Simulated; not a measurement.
A set of 12 reactions (ligand exchange), with CCSD(T)/CBS values in kJ/mol:

```tsv
reaction	ΔE
`[AlH2][NH][SiH3]` + H–F → `[F][AlH2]` + `N[SiH3]`	-77.8
`N=C=C[SiH2][GeH3]` + H–F → `[F][GeH3]` + `N=C=C[SiH3]`	-29.8
`OB(O)c1ccsc1` + `O[SiH3]` → `OB(O)O[SiH3]` + `c1ccsc1`	-103.6
`O=[CH][AlH][F]` + CH₃OH → `C[O][AlH][F]` + `C=O`	-160.1
`O[SiH2][AlH][Cl]` + CH₃NH₂ → `C[NH][AlH][Cl]` + `O[SiH3]`	-106.0
`O/C=N/BF` + `[OH][InH2]` → `FB[O][InH2]` + `N=CO`	-86.9
`[SiH3]S[CH2][GeH3]` + `N=C(O)F` → `O/C(F)=N/[SiH3]` + `S[CH2][GeH3]`	7.2
`[BH2][AlH][CH2][SiH3]` + `NC(N)=O` → `NC(=O)N[SiH3]` + `[BH2][AlH][CH3]`	-42.0
`B[SiH](F)[SiH2]N` + NH₃ → `N[SiH2]N` + `B[SiH2]F`	-70.6
`FC(F)=N[SiH3]` + `N=C=O` → `O=C=N[SiH3]` + `N=C(F)F`	-37.0
`O/C(Cl)=[CH]/[GaH2]` + `CNC` → `C[N](C)[GaH2]` + `C=C(O)Cl`	-38.8
`C[BH][SbH2]` + `C#CO` → `C#C[O][SbH2]` + `BC`	-1.7
```

Isolated molecules relaxed with PBE0-D4/def2-TZVP; ΔE leaves out vibrations. CCSD(T)/CBS adds triple-zeta CCSD(T) − MP2 to the extrapolated MP2 energy (def2 sets, frozen cores). This one scheme is used for every species. Double bonds are as drawn, so ΔE can hold a change between cis and trans. Functionals use def2-TZVPP. B3LYP here is the variant with VWN-RPA as its local correlation; programs differ in this. Elements past krypton have def2 core potentials. For Ga, Ge, In, Sb outer-core shells are correlated without core-valence functions, which leaves a few kJ/mol of doubt a bond. Scalar relativity is left out up to krypton. One conformer a species, not always the lowest.

Question: Give the mean, mean absolute and largest difference (level minus CCSD(T)/CBS, kJ/mol) for: r2SCAN-D4, PBE0-D4, ωB97X-V, ωB97M-V, B2PLYP, r2SCAN, B3LYP, CCSD/def2-TZVPP, CCSD(T)/def2-TZVPP, HF/def2-QZVPP, MP2/def2-QZVPP, SCS-MP2/def2-QZVPP, HF/CBS(def2), CCSD/CBS(def2). (Best estimate.)

Answer: Computed: 
```tsv
level	mean	mean absolute	largest
r2SCAN-D4	0.9	3.8	8.9
PBE0-D4	7.2	7.2	16.6
ωB97X-V	-1.5	3.9	-15.1
ωB97M-V	-1.6	3.6	-12.0
B2PLYP	-4.2	5.5	-16.8
r2SCAN	0.5	4.1	-8.8
B3LYP	-3.4	6.5	-19.4
CCSD/def2-TZVPP	-3.0	3.2	-9.1
CCSD(T)/def2-TZVPP	-1.1	1.7	-5.5
HF/def2-QZVPP	-15.3	16.3	-44.7
MP2/def2-QZVPP	-2.3	3.2	-11.3
SCS-MP2/def2-QZVPP	-5.7	5.8	-15.7
HF/CBS(def2)	-15.5	16.5	-45.1
CCSD/CBS(def2)	-1.9	2.0	-4.2
```

The largest T1 diagnostic in the set is 0.018, for `N=C=O` (customary mark 0.02).

CCSD(T)/CBS is a level of theory with its own doubt, and the functionals carry their triple-zeta basis error, so these figures describe this set and don't rank the functionals.

Wall times of runs on species here (2 to 13 atoms): PBE0-D4/def2-TZVPP single point (46 runs), 0.15 to 6.5 s each on 2 to 4 threads, plus one NVIDIA H100 GPU for one of the runs; wB97X-V/def2-TZVPP single point (46 runs), 0.4 to 18 s each on 2 to 4 threads, plus one NVIDIA H100 GPU for one of the runs; MP2/def2-QZVPP single point (33 runs), 4.3 to 37 s each on 2 to 4 threads, plus one NVIDIA H100 GPU for one of the runs; PBE0-D4/def2-TZVP vibrational analysis (42 runs), 1.2 s to 4.2 min each on 2 to 4 threads. They ran on various AMD EPYC, Arm Neoverse and Intel Xeon processors (where recorded). Some hosts and some GPUs were shared, and the program was a development build.
